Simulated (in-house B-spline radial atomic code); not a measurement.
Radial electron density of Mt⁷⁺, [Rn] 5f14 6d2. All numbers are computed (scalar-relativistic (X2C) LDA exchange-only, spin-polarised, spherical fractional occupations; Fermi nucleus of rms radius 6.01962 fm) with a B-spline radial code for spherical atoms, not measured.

One-electron X2C: radii and densities carry no picture-change correction, so inner-shell <1/r> comes out high (for 1s by about 2 % at Z = 33, 5 % at 54, 10 % at 75, 30 % at 118) and <r> low.

Columns: r (bohr), 4πr²n(r) (electrons per bohr), bar.

```
0.000183     20.5 ####
0.000228     26.1 #####
0.000284    32.74 ######
0.000354    40.65 ########
0.000441    49.94 ##########
0.000549    60.78 ############
0.000684    73.36 ##############
0.000851    87.57 #################
 0.00106    103.5 ####################
 0.00132    120.8 ########################
 0.00164    138.6 ###########################
 0.00205    156.6 ###############################
 0.00255    172.6 ##################################
 0.00317    185.1 ####################################
 0.00395    192.3 ######################################
 0.00492    192.2 ######################################
 0.00612    184.3 ####################################
 0.00763      170 #################################
  0.0095      154 ##############################
  0.0118    143.8 ############################
  0.0147    147.1 #############################
  0.0183    167.7 #################################
  0.0228    199.3 #######################################
  0.0284      224 ############################################
  0.0354    223.4 ############################################
  0.0441      198 #######################################
  0.0549    176.6 ###################################
  0.0683    188.7 #####################################
  0.0851    219.3 ###########################################
   0.106    215.8 ##########################################
   0.132    171.7 ##################################
   0.164    149.9 #############################
   0.204    168.9 #################################
   0.255    160.4 ################################
   0.317    105.7 #####################
   0.395    69.86 ##############
   0.491    69.39 ##############
   0.612    63.27 ############
   0.762    44.58 #########
   0.949    28.63 ######
    1.18    17.43 ###
    1.47    8.621 ##
    1.83     3.13 #
    2.28   0.7881 
    2.84    0.129 
    3.53  0.01211 
     4.4 0.0004967 
    5.48 7.265e-06
```

On this grid the curve has 4 maxima, near 0.00395, 0.0284, 0.0851, 0.204 bohr.

The 6p down radial function P(r) = rR(r), positive near the nucleus:

```tsv
r (bohr)	P
0.000228	0.001465
0.000354	0.002539
0.000549	0.004356
0.000851	0.007514
0.00132	0.01311
0.00205	0.02309
0.00317	0.04047
0.00492	0.07028
0.00763	0.1173
0.0118	0.1802
0.0183	0.2369
0.0284	0.2194
0.0441	0.03591
0.0683	-0.2531
0.106	-0.2375
0.164	0.2793
0.255	0.2799
0.395	-0.5355
0.612	-0.1389
0.949	1.004
1.47	0.8507
2.28	0.2005
3.53	0.01047
```

The run behind this needed 0.44 s (wall time) on one thread (processor not recorded).
